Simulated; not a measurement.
Geometry optimisation, DFT PBE, scalar-relativistic, plane waves, PAW.

The input (input.yaml):

```yaml
crystal:
  lattice:
    - [7.67918, 0.0, 0.0]
    - [0.0, 7.67918, 0.0]
    - [0.0, 0.0, 18.254362]
  atoms:
    - { symbol: H, position: [0.409392, 0.0, 0.0547814] }
    - { symbol: H, position: [0.090608, 0.0, 0.0547814] }
    - { symbol: H, position: [0.909392, 0.0, 0.0547814] }
    - { symbol: H, position: [0.590608, 0.0, 0.0547814] }
    - { symbol: H, position: [0.409392, 0.5, 0.0547814] }
    - { symbol: H, position: [0.090608, 0.5, 0.0547814] }
    - { symbol: H, position: [0.909392, 0.5, 0.0547814] }
    - { symbol: H, position: [0.590608, 0.5, 0.0547814] }
    - { symbol: Si, position: [0.25, 0.0, 0.1021948] }
    - { symbol: Si, position: [0.75, 0.0, 0.1021948] }
    - { symbol: Si, position: [0.25, 0.5, 0.1021948] }
    - { symbol: Si, position: [0.75, 0.5, 0.1021948] }
    - { symbol: Si, position: [0.25, 0.25, 0.1765605] }
    - { symbol: Si, position: [0.75, 0.25, 0.1765605] }
    - { symbol: Si, position: [0.25, 0.75, 0.1765605] }
    - { symbol: Si, position: [0.75, 0.75, 0.1765605] }
    - { symbol: Si, position: [0.0, 0.25, 0.2509263] }
    - { symbol: Si, position: [0.5, 0.25, 0.2509263] }
    - { symbol: Si, position: [0.0, 0.75, 0.2509263] }
    - { symbol: Si, position: [0.5, 0.75, 0.2509263] }
    - { symbol: Si, position: [0.0, 0.0, 0.3252921] }
    - { symbol: Si, position: [0.5, 0.0, 0.3252921] }
    - { symbol: Si, position: [0.0, 0.5, 0.3252921] }
    - { symbol: Si, position: [0.5, 0.5, 0.3252921] }
    - { symbol: Si, position: [0.25, 0.0969069, 0.3974666] }
    - { symbol: Si, position: [0.75, 0.0969069, 0.3974666] }
    - { symbol: Si, position: [0.25, 0.4030931, 0.3777453] }
    - { symbol: Si, position: [0.75, 0.4030931, 0.3777453] }
    - { symbol: H, position: [0.25, 0.4689802, 0.4521857] }
    - { symbol: H, position: [0.75, 0.4689802, 0.4521857] }
    - { symbol: Hf, position: [0.9144468, 0.3279271, 0.5239494] }
basis:
  ecutwfc: 420.0
kpoints:
  mp_grid: { grid: [2, 2, 1] }
hamiltonian:
  xc: pbe
  pseudopotentials: { kind: paw, paw: { folder: soft_1 } }
scf:
  occupations: { method: gaussian, width: 0.05 }
  lower_state_search: "off"
relax:
  f_tol: 0.03
  max_steps: 60
  adjacent_minimum: "off"
  constraints: [{ sites: [0, 1, 2, 3, 4, 5, 6, 7, 8, 9, 10, 11] }]
```

Launched with:

```bash
$ dft run input.yaml --threads 2 --pin off --max-ram 5120MiB --backend cpu --events-out ev --progress --plain --runs-dir out
```

Question: Where does it end, and by what steps?

Answer: It converged. Limits of this set-up: coarse k mesh, thin slab, slab without dipole correction. After 12 steps the energy has fallen by 3.456 eV; Hf31 moved furthest, 1.50 Å. Joined: Si21–Hf31 (4.46 → 2.96 Å), Si23–Hf31 (3.92 → 3.14 Å), Si25–Hf31 (3.89 → 2.58 Å), Si27–Hf31 (3.75 → 2.62 Å), H29–Hf31 (3.09 → 2.24 Å).

| step | energy less start (eV) | largest force component (eV/Å) | accepted |
| --- | --- | --- | --- |
| 0 | 0.0000 | 2.254 | yes |
| 1 | -0.9888 | 2.103 | yes |
| 2 | -1.6900 | 1.675 | yes |
| 3 | -2.2230 | 1.183 | yes |
| 4 | -2.6595 | 0.940 | yes |
| 5 | -3.0149 | 0.764 | yes |
| 6 | -3.2389 | 0.434 | yes |
| 7 | -3.3614 | 0.180 | yes |
| 8 | -3.4199 | 0.214 | yes |
| 9 | -3.4445 | 0.164 | yes |
| 10 | -3.4533 | 0.117 | yes |
| 11 | -3.4557 | 0.040 | yes |
| 12 | -3.4562 | 0.014 | yes |

```xyz
31
Lattice="7.6792 0.0000 0.0000 0.0000 7.6792 0.0000 0.0000 0.0000 18.2544" Properties=species:S:1:pos:R:3
H 3.144 0.000 1.000
H 0.696 0.000 1.000
H 6.983 0.000 1.000
H 4.535 0.000 1.000
H 3.144 3.840 1.000
H 0.696 3.840 1.000
H 6.983 3.840 1.000
H 4.535 3.840 1.000
Si 1.920 0.000 1.866
Si 5.759 0.000 1.866
Si 1.920 3.840 1.866
Si 5.759 3.840 1.866
Si 1.955 1.920 3.153
Si 5.723 1.920 3.154
Si 1.905 5.758 3.285
Si 5.775 5.758 3.285
Si 0.000 1.882 4.386
Si 3.839 1.906 4.538
Si 0.000 5.782 4.741
Si 3.839 5.765 4.662
Si 0.001 0.184 5.948
Si 3.838 0.053 5.998
Si 0.002 3.656 5.880
Si 3.839 3.785 6.008
Si 1.945 0.518 7.330
Si 5.733 0.519 7.324
Si 1.914 2.941 7.032
Si 5.767 2.944 7.027
H 1.612 3.356 8.541
H 6.068 3.351 8.541
Hf 7.676 1.809 8.420
```

Run time: 110 s on 2 threads of Intel(R) Xeon(R) Platinum 8175M CPU @ 2.50GHz (Skylake/Cascade Lake), on a shared host, peak memory 1.6 GiB.
